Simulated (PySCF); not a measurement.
Numbering as in the mapped SMILES `[O:1]=[C:2]([O-:3])[c:4]1[n:5][c:6]([F:7])[cH:8][s:9]1`. Hydrogens are named by the atom that carries them.

Geometry: GFN2-xTB; GIAO shifts from PySCF 2.14, gas phase, non-relativistic, averaged over equivalent atoms.

At PBE0/pcSseg-1 (165 basis functions, about 60 core-seconds):
| atoms | δ (ppm) |
| --- | --- |
| O1/O3 | 324.9 |
| C4 | 192.5 |
| C6 | 167.0 |
| C2 | 160.8 |
| C8 | 103.6 |
| N5 | 315.3 |
| F7 | -111.7 |
| H(C8) | 5.52 |

δ = σ(ref) − σ, references computed at the same level: 17O (σref 336.08) vs H2O; 13C (σref 186.93) and 1H (σref 31.72) against TMS; 15N (σref 267.73) against NH3; CFCl3 for 19F (σref 170.95).

Problem. What do these become at OPBE/6-311+G(2d,p)?

Solution. 
```json
{"atoms": "O1/O3", "δ at OPBE/6-311+G(2d,p)": "305.2", "change": "-19.7"}
{"atoms": "C4", "δ at OPBE/6-311+G(2d,p)": "177.2", "change": "-15.3"}
{"atoms": "C6", "δ at OPBE/6-311+G(2d,p)": "156.3", "change": "-10.7"}
{"atoms": "C2", "δ at OPBE/6-311+G(2d,p)": "150.9", "change": "-9.9"}
{"atoms": "C8", "δ at OPBE/6-311+G(2d,p)": "95.3", "change": "-8.3"}
{"atoms": "N5", "δ at OPBE/6-311+G(2d,p)": "287.7", "change": "-27.6"}
{"atoms": "F7", "δ at OPBE/6-311+G(2d,p)": "-122.1", "change": "-10.4"}
{"atoms": "H(C8)", "δ at OPBE/6-311+G(2d,p)": "5.73", "change": "+0.21"}
```

References, each an isolated molecule treated in the same way: H2O for 17O (σref 327.32); 13C (σref 190.18), 1H (σref 31.87) vs TMS; 15N (σref 263.81) vs NH3; 19F (σref 148.84) vs CFCl3.

The largest change is at N5 (pyridine-type nitrogen of an azole). Cost: 257 basis functions, 58 s wall time on 1 thread of an Arm Neoverse V1, shared host. The order of the carbon signals is the same at both levels.

Unscaled 19F shifts against computed CFCl3 carry errors that often reach 10 to 50 ppm. Unscaled 17O shifts of doubly bonded oxygen tend to come out too high, by tens of ppm or more. Experimental scales use liquid or dissolved standards, which lie at an offset from isolated NH3 (liquid NH3: subtract about 20 ppm) and H2O (liquid H2O: subtract about 36 ppm). Unscaled 15N shifts of sp2 nitrogen often come out too high even then, by a few to some tens of ppm.
